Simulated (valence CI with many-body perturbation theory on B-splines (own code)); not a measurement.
# Run record, Db³⁴⁺

Computed by configuration interaction combined with many-body perturbation theory (CI+MBPT): three valence electrons over a frozen Dirac-Fock core [Xe] 4f14, radial functions for each j: 9 s, 9 p, 10 d, 8 f, 5 g, 3 h, 1 i, with the one-electron correlation potential Σ1 (screened to all orders), the two-electron term Σ2, the three-electron term Σ3, Breit, model QED; selected single and double excitations, second order for the rest (own B-spline code, finite nucleus).

Command, and the settings that its task file holds:

```sh
python run_cv.py task.json out
```

```
atom Db  Z=105  mass_number=268  rms_radius_fm=5.9599
core [Xe] 4f14
valence 5d3
avg = 1
basis = L
breit = 1
cap = 40000
capref = 1200
cscale = 1
de = 0.0
dress = 0
eps = 2e-08
h = 0.27
hh = 1
l2 = 3
lcore = 6
maxit = 60
n2 = 5
natural = 1
nlev = 60
nno = [6, 6, 7, 6, 4, 3, 1]
nroot = 26
nsp = [3, 3, 3, 2, 1, 0, 0]
pt2 = 1
qed = 1
rpa = 1
s1 = 1
s2 = 1
s3 = 1
screen = 1
tol = 2e-05
```

It took 70 s on 1 thread of Arm Neoverse V2 (shared host).

Log. The first blocks belong to the next ion, which gives the ionisation energy. Fields: 2J, parity (1 odd), roots, reference size, generating configurations, candidates as configurations/state functions, variational space P, stored matrix elements, Davidson steps; e2 is the range of second-order energies in hartree. The first line gives the box (bohr), its intervals, the orbitals and the steps of their self-consistent field. Window is the range of levels sought, series limit the energy at which the first omitted orbital would enter, core excitation an estimate of the first excitation out of the core, left out the lowest levels not solved, and shifts from estimates the range by which levels moved from their first estimate, all in cm⁻¹.

```
rmax 5.4 intervals 59 orbitals 81 references ['5d3', '5d2 5f', '5d2 6s', '5d2 6p', '5d 5f2'] scf 3 t 1.7
2J=4 par=0 roots 2 ref 43 generators 2 cand 1141/1141 P 727/727 nnz 0 it 0
2J=4 par=0 roots 2 ref 43 generators 6 cand 457/457 P 943/943 nnz 0 it 0
   second order: generators 9 cand 241/241 e2 -0.00000 -0.00000
2J=0 par=0 roots 2 ref 16 generators 3 cand 345/345 P 319/319 nnz 0 it 0
2J=0 par=0 roots 2 ref 16 generators 4 cand 42/42 P 341/341 nnz 0 it 0
   second order: generators 8 cand 20/20 e2 -0.00000 -0.00000
reference levels 681, estimated 19, window 694720 1/cm; series limit 5028877, core excitation 1138955
2J=3 par=0 roots 5 ref 67 generators 6 cand 3584/8985 P 1761/4718 nnz 5.9e+06 it 4
2J=3 par=0 roots 5 ref 67 generators 11 cand 5495/13902 P 2380/6321 nnz 9.6e+06 it 5
   second order: generators 18 cand 6259/15904 e2 -0.00002 -0.00001
2J=5 par=0 roots 5 ref 81 generators 4 cand 3992/12171 P 1799/5704 nnz 8.6e+06 it 4
2J=5 par=0 roots 5 ref 81 generators 8 cand 4510/13949 P 2465/7725 nnz 1.5e+07 it 4
   second order: generators 16 cand 6739/21255 e2 -0.00002 -0.00001
2J=7 par=0 roots 3 ref 77 generators 2 cand 2393/7099 P 1666/5382 nnz 7.8e+06 it 4
2J=7 par=0 roots 3 ref 77 generators 7 cand 6110/20773 P 2279/7364 nnz 1.4e+07 it 5
   second order: generators 11 cand 6979/24169 e2 -0.00002 -0.00001
2J=9 par=0 roots 3 ref 66 generators 3 cand 2090/6095 P 1596/4997 nnz 7e+06 it 4
2J=9 par=0 roots 3 ref 66 generators 7 cand 4346/14168 P 2105/6655 nnz 1.2e+07 it 4
   second order: generators 13 cand 6822/23539 e2 -0.00001 -0.00001
2J=1 par=0 roots 2 ref 37 generators 2 cand 1636/2603 P 1427/2352 nnz 0 it 4
2J=1 par=0 roots 2 ref 37 generators 6 cand 3731/6119 P 1952/3239 nnz 2.6e+06 it 4
   second order: generators 12 cand 6135/9800 e2 -0.00001 -0.00001
2J=11 par=0 roots 1 ref 44 generators 1 cand 1807/4911 P 1135/3293 nnz 3.5e+06 it 4
2J=11 par=0 roots 1 ref 44 generators 4 cand 5624/18025 P 1566/4579 nnz 6.1e+06 it 4
   second order: generators 6 cand 6585/21333 e2 -0.00002 -0.00002
left out: unestimated 1619310, estimated none, shifts from estimates -15 to 6
operators 6.5
```

The Davidson iterations converged.

The last digits are not significant, and no measured levels were compared; by estimate large intervals hold to a few tenths of a per cent, small ones and those within an open d or f shell to about a per cent. Only levels of the ground parity were solved; by the run's estimate the other parity begins above the list, which can be wrong where configurations are misplaced.

* Valence energy: -128.8897 hartree
* Ionisation energy: 1128.3 eV (NIST: 1126 ± 5 eV (theoretical))
* Reference configurations for the orbitals: 5d3, 5d2 5f, 5d2 6s, 5d2 6p, 5d 5f2
* Radial orbitals: 81
* Box radius: 5.384 bohr
* Largest variational space: 7725
* Lowest levels: (5d3/2^3) J=3/2 0.000, (5d3/2^2 5d5/2) J=5/2 [a] 24.334, (5d3/2^2 5d5/2) J=3/2 25.868, (5d3/2^2 5d5/2) J=7/2 27.431, (5d3/2^2 5d5/2) J=9/2 27.437, (5d3/2^2 5d5/2) J=1/2 27.456, (5d3/2^2 5d5/2) J=5/2 [b] 34.095, (5d3/2 5d5/2^2) J=7/2 [a] 51.251, (5d3/2 5d5/2^2) J=9/2 52.788, (5d3/2 5d5/2^2) J=3/2 [a] 53.883, (5d3/2 5d5/2^2) J=1/2 54.729, (5d3/2 5d5/2^2) J=5/2 [a] 54.898, (5d3/2 5d5/2^2) J=11/2 55.522, (5d3/2 5d5/2^2) J=5/2 [b] 57.708 eV

Levels are named by their leading jj configuration (3d3/2^4 stands for four electrons in 3d with j = 3/2), which in mixed levels can hold well under half, so a name can repeat and another be missing. Letters in brackets count levels of one name in rising energy.
